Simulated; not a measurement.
Polarisabilities and homonuclear dispersion coefficients (atomic units). Calculated with a radial shooting solver on a logarithmic mesh with Libxc functionals: non-relativistic Kohn-Sham, LDA (Slater exchange, Perdew-Wang correlation), spin-polarised, spherical densities, point nucleus; open shells are filled with parallel spins first (spin-orbit coupling, left out, can overturn this in heavy ions). Response by self-consistent Sternheimer equations with the Hartree and adiabatic LDA kernel. For heavy and open-shell atoms this level of theory can miss by tens of per cent. "Uncoupled" leaves out the induced potential. Quadrupole and octupole values are given only where no p, d or f shell is open. The Sternheimer factor gamma scales a distant field gradient at the nucleus by 1 - gamma.

species,configuration,alpha1 (bohr^3),"alpha1, uncoupled",alpha2 (bohr^5),alpha3 (bohr^7),C6,C8,Sternheimer gamma,recommended alpha1
Pm3+,[Xe] 4f4,6.641,12.04,-,-,39.64,-,-,-
Cr2+,[Ar] 3d4,4.488,5.486,-,-,13.47,-,-,-
Lu+,[Xe] 4f14 6s2,73.05,137.6,5500,12710,767.6,29370,454,-
Sb,[Kr] 4d10 5s2 5p3,47.55,74.73,-,-,527.7,-,-,43 +/- 2
Fe+,[Ar] 3d6 4s1,24.41,34.81,-,-,120.4,-,-,-
Pu+,[Rn] 5f6 7s1,115.9,164.0,-,-,-,-,-,-
As,[Ar] 3d10 4s2 4p3,33.19,48.38,-,-,283.1,-,-,30 +/- 1

Recommended values: Schwerdtfeger and Nagle, table of static dipole polarisabilities (2023 update), measured or computed.

Beside tabulated values, note that relativity, absent from the non-relativistic runs, is large for the heavy elements.

Time and hardware: 7 timed runs behind this took 0.54 to 4.2 s of wall time each (median 1.3 s), on one thread (processor not recorded).
